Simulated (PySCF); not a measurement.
Cards and structures have been mixed up. Pair them.

Structures:
1. `c1(S(O)(=O)=O)c(=S)cc(S)oc1`
2. `C=CCC[O-]`
3. `CCC[P@@]1(=N)CC[C@@H]1C`
4. `CSCOC(=S)O[SiH3]`

Card P (geometry GFN2-xTB):
- Rotational constants A, B, C: 2.225, 0.914, 0.879 GHz
- HOMO energy (PBE0/pcSseg-1): -6.30 eV
- Point group: C1
- 13C chemical shifts (computed TMS as zero) by class (GIAO PBE0/pcSseg-1): 50.0 (1 C), 42.7 (1 C), 32.4 (1 C), 21.4 (1 C), 19.3 (1 C), 17.3 (1 C), 17.1 (1 C) ppm
- Isotropic shieldings of nuclei other than C and H, by class (GIAO PBE0/pcSseg-1): 196 (1 N), 300 (1 P) ppm

Card Q (geometry GFN2-xTB):
* Rotational constants A, B, C: 1.462, 0.770, 0.544 GHz
* Static isotropic polarisability (B3LYP/def2-SVPD): 115.0 au
* 13C chemical shifts (computed TMS as zero) by class (GIAO PBE0/pcSseg-1): 197.6 (1 C), 80.7 (1 C), 19.7 (1 C) ppm
* HOMO energy (B3LYP/def2-SVPD): -6.39 eV
* Point group: C1
* Dipole moment (B3LYP/def2-SVPD): 3.54 D
* Lowest triplet excitation (Tamm–Dancoff) (TDA B3LYP/def2-SVPD): 3.47 eV

Card R (geometry GFN2-xTB):
- Rotational constants A, B, C: 17.751, 2.349, 2.298 GHz
- Isotropic shieldings of nuclei other than C and H, by class (GIAO PBE0/pcSseg-1): 160 (1 O) ppm
- Point group: C1
- 13C chemical shifts (computed TMS as zero) by class (GIAO PBE0/pcSseg-1): 149.3 (1 C), 100.5 (1 C), 99.0 (1 C), 63.5 (1 C) ppm
- HOMO energy (PBE0/pcSseg-1): 0.57 eV

Card S (geometry GFN2-xTB):
* Rotational constants A, B, C: 1.302, 0.407, 0.329 GHz
* Isotropic shieldings of nuclei other than C and H, by class (GIAO PBE0/pcSseg-1): 86 (2 O), 100 (1 O), 136 (1 O), -234 (1 S), 211 (1 S), 503 (1 S) ppm
* HOMO energy (PBE0/pcSseg-1): -6.42 eV
* 13C chemical shifts (computed TMS as zero) by class (GIAO PBE0/pcSseg-1): 198.2 (1 C), 165.8 (1 C), 151.6 (1 C), 145.1 (1 C), 131.6 (1 C) ppm
* Point group: Cs

Species are written as SMILES; each is one conformer at its optimised geometry, gas phase, non-relativistic unless stated; the electronic structure was computed with PySCF and density fitting. NMR classes are plain means over equivalent atoms (diastereotopic ones count apart unless rotation or inversion swaps them), as if these changed places fast.

Problem. Which card belongs to which structure?

Solution. P = 3, Q = 4, R = 2, S = 1. What ties each card to its structure:
- 1 (card S), C5H4O4S3, monoisotopic mass 223.9 u, 12 heavy atoms: 5 C in 5 classes; point group Cs; the least shielded carbon (198.2 ppm) is a thiocarbonyl carbon; an asymmetric top with C = 0.329 GHz, the lowest such constant on the cards.
- 2 (card R), [C4H7O]-, monoisotopic mass 71.1 u, 5 heavy atoms: 4 C in 4 classes; a HOMO at 0.57 eV for the only species of charge -1; the least shielded carbon (149.3 ppm) is an alkene CH carbon; an asymmetric top with C = 2.298 GHz, the highest such constant on the cards.
- 3 (card P), C7H16NP, monoisotopic mass 145.1 u, 9 heavy atoms: 7 C in 7 classes; the least shielded carbon (50.0 ppm) is an sp3 carbon bound to phosphorus; an asymmetric top with C = 0.879 GHz.
- 4 (card Q), C3H8O2S2Si, monoisotopic mass 168.0 u, 8 heavy atoms: 3 C in 3 classes; the least shielded carbon (197.6 ppm) is a thiocarbonyl carbon; an asymmetric top with C = 0.544 GHz; polarisability 115.0 au for 88 electrons; dipole 3.54 D.

Wall-clock times: TDDFT B3LYP/def2-SVPD (16 atoms), 1.7 min; PBE0/pcSseg-1 NMR shielding (4 runs, 12 to 25 atoms), 12 s to 3.4 min each. They ran on one thread of various Arm Neoverse and Intel Xeon processors (where recorded). The times give a sense of scale, and aren't a controlled comparison. Some hosts were shared with other jobs.
